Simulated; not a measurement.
A set of 12 reactions (hydrogenolysis), with CCSD(T)/CBS values in kJ/mol:

```json
{"reaction": "`[SeH]C1=NCO1` + H₂ → `C1=NCO1` + H₂Se", "ΔE": "-52.2"}
{"reaction": "`C=CCB(C)F` + H₂ → `CB(C)F` + `C=C`", "ΔE": "-55.5"}
{"reaction": "`C=CCB(F)F` + H₂ → `FBF` + `C=CC`", "ΔE": "-15.4"}
{"reaction": "`[AlH2][BH]CCl` + H₂ → `C[BH][AlH2]` + HCl", "ΔE": "-78.4"}
{"reaction": "`B[O][Al]([OH])[F]` + H₂ → `B[O][AlH][OH]` + H–F", "ΔE": "156.0"}
{"reaction": "`O=C=[N][Sn]([F])([F])[F]` + H₂ → `[F][SnH]([F])[F]` + `N=C=O`", "ΔE": "6.8"}
{"reaction": "`CC1=C(C)CCC1` + H₂ → `CC1=CCCC1` + CH₄", "ΔE": "-54.2"}
{"reaction": "`B/C=C(\\C)O` + H₂ → `B/C=C/O` + CH₄", "ΔE": "-56.4"}
{"reaction": "`C=NC(O)O` + H₂ → `C=NCO` + H₂O", "ΔE": "-52.5"}
{"reaction": "`[OH][GeH2][GeH2][OH]` + H₂ → `[OH][GeH3]` + `[OH][GeH3]`", "ΔE": "3.9"}
{"reaction": "`N[SiH]([AlH2])[SiH3]` + H₂ → `N[SiH2][SiH3]` + `[AlH3]`", "ΔE": "-20.0"}
{"reaction": "`N[SiH2]C=S` + H₂ → `N[SiH3]` + `C=S`", "ΔE": "-10.4"}
```

Gas-phase electronic energies from the program, PBE0-D4/def2-TZVP geometries. CCSD(T)/CBS is the MP2 limit (def2-TZVPP, def2-QZVPP) plus CCSD(T) − MP2 in def2-TZVPP, frozen cores. This one scheme is used for every species. Double bonds are as drawn, so ΔE can hold a change between cis and trans. Functionals use def2-TZVPP. B3LYP here is the variant with VWN-RPA as its local correlation; programs differ in this. Elements past krypton have def2 core potentials. For Ge, Se, Sn outer-core shells are correlated without core-valence functions, which leaves a few kJ/mol of doubt a bond. Scalar relativity is left out up to krypton. One conformer a species, not always the lowest. Close contacts that the SMILES don't draw, and that count in the energies: Cl···B 2.18 Å in `[AlH2][BH]CCl`.

(1) Give the mean, mean absolute and largest difference (level minus CCSD(T)/CBS, kJ/mol) for: PBE0-D4, B3LYP-D4, PBE, r2SCAN, B3LYP, HF/def2-TZVPP, SCS-MP2/def2-TZVPP, CCSD(T)/def2-TZVPP, HF/def2-QZVPP, MP2/def2-QZVPP, SCS-MP2/def2-QZVPP, HF/CBS(def2), MP2/CBS(def2), CCSD/CBS(def2). (Estimate.)

The largest T1 diagnostic in the set is 0.018, for `N=C=O` (customary mark 0.02).

CCSD(T)/CBS is a level of theory with its own doubt, and the functionals carry their triple-zeta basis error, so these figures describe this set and don't rank the functionals.

Results:

(1) The program gave:
| level | mean | mean absolute | largest |
| --- | --- | --- | --- |
| PBE0-D4 | 0.6 | 4.2 | -12.9 |
| B3LYP-D4 | -0.6 | 3.0 | -10.3 |
| PBE | -0.2 | 6.4 | -19.8 |
| r2SCAN | 2.7 | 4.6 | 13.0 |
| B3LYP | -9.5 | 9.7 | -19.5 |
| HF/def2-TZVPP | -23.1 | 23.1 | -37.7 |
| SCS-MP2/def2-TZVPP | -1.8 | 3.8 | -11.1 |
| CCSD(T)/def2-TZVPP | -1.4 | 2.1 | -5.0 |
| HF/def2-QZVPP | -23.1 | 23.1 | -38.1 |
| MP2/def2-QZVPP | 4.4 | 4.8 | 11.2 |
| SCS-MP2/def2-QZVPP | -1.2 | 3.3 | -9.8 |
| HF/CBS(def2) | -23.1 | 23.1 | -38.1 |
| MP2/CBS(def2) | 5.0 | 5.3 | 11.5 |
| CCSD/CBS(def2) | -5.1 | 5.1 | -9.6 |

Wall-clock times of runs on species here (2 to 19 atoms): PBE0-D4/def2-TZVPP single point (35 runs), 0.05 to 22 s each on 2 to 4 threads, plus one NVIDIA H100 GPU for 2 of the runs; B3LYP-D4/def2-TZVPP single point (35 runs), 0.1 to 17 s each on 2 to 4 threads, plus one NVIDIA H100 GPU for 2 of the runs; CCSD(T)/def2-QZVPP single point (15 runs), 0.15 to 49 s each on 2 to 4 threads, plus one NVIDIA H100 GPU for 3 of the runs; MP2/def2-QZVPP single point (20 runs), 6 to 33 s each on 2 to 4 threads, plus one NVIDIA H100 GPU for 2 of the runs; CCSD(T)/def2-TZVPP single point (35 runs), 0.1 s to 7.2 min each on 2 to 4 threads, plus one NVIDIA H100 GPU for 4 of the runs; PBE0-D4/def2-TZVP vibrational analysis (29 runs), 0.15 s to 3.8 min each on 2 to 4 threads, plus one NVIDIA H100 GPU for one of the runs. They ran on various AMD EPYC, Arm Neoverse and Intel Xeon processors (where recorded). Some hosts and some GPUs were shared, and the program was a development build.
